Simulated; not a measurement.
`N=C([SiH3])[TeH]` and `N=C([SiH3])CI` differ in one atom or group.

PBE0-D4/def2-TZVP geometries, multiplicity 1. Each molecule was computed in one conformer, which needn't be the lowest.

Elements past krypton have def2 core potentials.

```tsv
property	`N=C([SiH3])[TeH]`
HOMO–LUMO gap (PBE0/def2-TZVPP) / eV	5.36
HOMO energy (ωB97M-V/def2-TZVPP) / eV	-8.54
HOMO–LUMO gap (ωB97M-V/def2-TZVPP) / eV	9.40
size of the dipole moment (PBE/def2-TZVPP) / D	1.72
LUMO energy (PBE/def2-TZVPP) / eV	-2.11
HOMO energy (PBE0/def2-TZVPP) / eV	-6.49
```

Give the same properties after the change, and the shifts. (Best estimate.)

Computed: 
```json
{"property": "HOMO–LUMO gap (PBE0/def2-TZVPP) / eV", "`N=C([SiH3])CI`": "5.74", "shift": "0.38"}
{"property": "HOMO energy (ωB97M-V/def2-TZVPP) / eV", "`N=C([SiH3])CI`": "-9.68", "shift": "-1.14"}
{"property": "HOMO–LUMO gap (ωB97M-V/def2-TZVPP) / eV", "`N=C([SiH3])CI`": "10.00", "shift": "0.60"}
{"property": "size of the dipole moment (PBE/def2-TZVPP) / D", "`N=C([SiH3])CI`": "1.84", "shift": "0.12"}
{"property": "LUMO energy (PBE/def2-TZVPP) / eV", "`N=C([SiH3])CI`": "-2.67", "shift": "-0.56"}
{"property": "HOMO energy (PBE0/def2-TZVPP) / eV", "`N=C([SiH3])CI`": "-7.46", "shift": "-0.97"}
```

With PBE0 the HOMO falls by 0.97 eV and the LUMO falls by 0.59 eV, so the gap widens by about 0.38 eV. PBE moves the HOMO by -0.63 eV and ωB97M-V by -1.14 eV. Dipoles are sizes alone; their direction can turn.

Spin–orbit coupling is left out; it splits and shifts lone-pair levels of the heavy atoms by tenths of an eV.

Positive LUMOs are unbound, so they and the gaps depend on the basis.

Wall-clock times of runs on species here (9 to 11 atoms): PBE0-D4/def2-TZVPP single point (2 runs), 2.8 to 4.6 s each; wB97M-V/def2-TZVPP single point (2 runs), 11 to 18 s each; PBE0-D4/def2-TZVP relaxation (2 runs), 38 to 64 s each. They ran on 4 threads of Arm Neoverse V1. The hosts were shared, and the program was a development build.
